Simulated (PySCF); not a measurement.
## At³⁺ (astatine, charge +3): UHF calculation

Configuration: [Xe] 4f14 5d10 6s2 6p2, high-spin 3P determinant. All numbers are calculated (PySCF 2.14, scalar relativity through the core potential, in def2-SVP with the def2 core potential (60 electrons)).

* Total energy: -259.375503 hartree
* One-electron energy: -427.8626 hartree
* Hartree (Coulomb) energy: 186.0139 hartree
* Exchange energy: -17.5268 hartree
* ⟨S²⟩: 2.0050
* ⟨L²⟩: 2.012
* Sum of ⟨r⟩: 26.71 bohr
* Sum of ⟨r²⟩: 40.61 bohr²
* Traceless quadrupole moment −½Σ⟨3z² − r²⟩ along its main axis: 2.34 e·bohr²
* Time after the integrals: 0.06 s of wall time on 1 thread of Neoverse-V2 (shared host)

| shell | electrons | mean orbital energy (eV) | spread (eV) | rms radius, mean of both spins (bohr) |
| --- | --- | --- | --- | --- |
| 5s α | 1 | -243.04 | 0 | 0.851 |
| 5s β | 1 | -242.41 | 0 | 0.851 |
| 5p α | 3 | -169.19 | 0.276 | 0.960 |
| 5p β | 3 | -168.66 | 0.888 | 0.960 |
| 5d α | 5 | -79.820 | 0.590 | 1.19 |
| 5d β | 5 | -79.279 | 1.030 | 1.19 |
| 6s α | 1 | -54.370 | 0 | 1.99 |
| 6s β | 1 | -49.288 | 0 | 1.99 |
| 6p α | 2 | -37.520 | 0 | 2.40 |

Energies and moments cover only the electrons outside the core potential. Spin-orbit coupling is strong in this species (close to jj coupling), so the high-spin LS determinant is a model state, not a physical level.
